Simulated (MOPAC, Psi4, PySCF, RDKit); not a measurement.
Torsional profile of C9H12O, SMILES CCc1ccccc1OC, singlet. Scanned: dihedral C1–C2–C3–C4; all other coordinates were relaxed at GFN2-xTB. Points at φ and −φ are mirror images. Heavy atoms are numbered in the order of the SMILES CCc1ccccc1OC, hydrogens after them in the order of the atoms that carry them; the mirror image has the same energies with the sign of each dihedral reversed.

Methods: PM7, restricted, heats of formation // GFN2-xTB (MOPAC); RKS-LDA (SVWN5)/6-31G* = restricted LDA (SVWN5)/6-31G*, spherical d, density fitting // GFN2-xTB (PySCF 2.14.0); MMFF94 // GFN2-xTB (RDKit); PBE-D3(BJ)/def2-SVP // GFN2-xTB (Psi4).

Energies relative to the lowest point of each profile, in kcal/mol; the last columns give the difference from PBE-D3(BJ):

```csv
φ / °,PM7,RKS-LDA (SVWN5)/6-31G*,MMFF94,PBE-D3(BJ)/def2-SVP,PM7 − PBE-D3(BJ)/def2-SVP,RKS-LDA (SVWN5)/6-31G* − PBE-D3(BJ)/def2-SVP,MMFF94 − PBE-D3(BJ)/def2-SVP
-165,3.3,4.5,4.0,4.8,-1.5,-0.3,-0.8
-150,2.7,3.4,3.6,3.7,-1.0,-0.4,-0.2
-135,1.7,1.7,2.7,2.2,-0.4,-0.4,0.6
-120,0.6,0.4,1.3,0.7,-0.1,-0.3,0.6
-105,0.0,0.0,0.2,0.0,0.0,0.0,0.2
-90,0.0,0.4,0.0,0.2,-0.2,0.2,-0.2
-75,0.2,0.9,0.4,0.8,-0.6,0.0,-0.4
-60,0.5,1.2,1.1,1.3,-0.9,-0.2,-0.3
-45,0.7,1.3,1.6,1.6,-0.9,-0.3,0.0
-30,0.7,0.9,1.7,1.3,-0.6,-0.3,0.4
-15,0.6,0.3,1.4,0.7,-0.1,-0.4,0.7
0,0.5,0.1,1.3,0.4,0.1,-0.4,0.9
15,0.6,0.3,1.4,0.7,-0.1,-0.4,0.7
30,0.7,0.9,1.7,1.3,-0.6,-0.3,0.4
45,0.7,1.3,1.6,1.6,-0.9,-0.3,0.0
60,0.5,1.2,1.1,1.3,-0.9,-0.2,-0.3
75,0.2,0.9,0.4,0.8,-0.6,0.0,-0.4
90,0.0,0.4,0.0,0.2,-0.2,0.2,-0.2
105,0.0,0.0,0.2,0.0,0.0,0.0,0.2
120,0.6,0.4,1.3,0.7,-0.1,-0.3,0.6
135,1.7,1.7,2.7,2.2,-0.4,-0.4,0.6
150,2.7,3.4,3.6,3.7,-1.0,-0.4,-0.2
165,3.3,4.5,4.0,4.8,-1.5,-0.3,-0.8
180,3.5,4.9,4.1,5.2,-1.7,-0.2,-1.0
```

PM7 is furthest from PBE-D3(BJ)/def2-SVP at 180 (-1.7 kcal/mol, below); its mean absolute difference over the points is 0.6 kcal/mol.

RKS-LDA (SVWN5)/6-31G* is furthest from PBE-D3(BJ)/def2-SVP at -135 (-0.4 kcal/mol, below); its mean absolute difference over the points is 0.3 kcal/mol.

MMFF94 is furthest from PBE-D3(BJ)/def2-SVP at 180 (-1.0 kcal/mol, below); its mean absolute difference over the points is 0.4 kcal/mol.
